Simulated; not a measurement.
def2 core potentials replace the inner electrons of Sn.

Z-matrix (Å, degrees):
```
C
H 1 1.1059
C 1 1.4299 2 123.77
H 3 1.1042 1 117.74 2 0.01
C 1 1.4504 2 120.00 3 179.99
H 5 1.1059 1 120.00 2 0.00
C 5 1.4299 6 123.77 1 179.99
H 7 1.1042 5 117.74 6 -0.01
Li 5 2.0861 6 125.92 1 -85.56
Li 1 2.0862 2 125.92 5 -85.56
Sn 3 2.2387 4 125.81 1 -179.99
```
Charge 0, spin multiplicity 1.

Question: Give the dipole moment, vertical electron affinity (Delta-SCF), HOMO–LUMO gap, total energy, vertical ionisation energy (Delta-SCF), LUMO and HOMO at the level PBE-D3(BJ)/def2-SVPD // PBE-D3(BJ)/def2-SVP.

Answer: 
- dipole moment = 3.87 D
- vertical electron affinity (Delta-SCF) = 0.16 eV
- HOMO–LUMO gap = 2.92 eV
- total energy = -383.8685 Ha
- vertical ionisation energy (Delta-SCF) = 6.58 eV
- LUMO = -1.20 eV
- HOMO = -4.12 eV
